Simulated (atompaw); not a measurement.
**Pseudopotential generation for sulfur (S): PAW (atompaw), PBE, non-relativistic.**

* Element: sulfur (S)
* Generator: atompaw 4.2.0.5
* Type: PAW
* Functional: PBE
* Relativity: non-relativistic
* Frozen core: [Ne]
* Valence charge: 6
* Reference configuration: 3s2 3p3.5 (charge +0.5)
* Partial waves: 3s (bound): rc 1.55 bohr; 3s channel at 2.65 Ry: rc 1.55 bohr; 3p (bound): rc 1.55 bohr; 3p channel at -0.25 Ry: rc 1.30 bohr; 3d channel at -0.05 Ry: rc 1.55 bohr
* Local potential: bessel scheme, radius 1.45 bohr
* Core correction: smooth core density matched at 0.80 bohr
* Augmentation charge: sinc compensation charge, radius 1.45 bohr; PAW radius 1.55 bohr; waves and projectors: custom polynom gramschmidtortho

All-electron outer shells of the reference configuration (PBE, non-relativistic, ld1.x):

```tsv
shell	level (eV)	outermost node (bohr)	outermost maximum (bohr)
3s	-22.13	0.60	1.40
3p	-11.72	0.58	1.57
```

Calculated quality:

```json
{"Cutoffs needed": "18 Ry and 30 Ry (the cutoffs (Ry, on a coarse ladder) from which the occupation-weighted sum of valence levels, in a spherical-Bessel basis at the reference potential, stays within 10 and 1 mRy of its value at 400 Ry)", "Ghost test": "no extra level below or beside the all-electron valence levels (s, p, d, f tested) (spherical-Bessel basis up to 400 Ry, 20 bohr box)", "Lowest eigenvalue of the overlap operator": "0.16 (p channel)", "Overlap eigenvalues printed by atompaw (projector basis)": "0.000186, 1.15, 1.96, 5.37, 128", "Share of each valence orbital outside the PAW sphere": "3s 53 %, 3p 66 %"}
```

Generation and tests took about 0.29 s on one core of a shared server CPU.
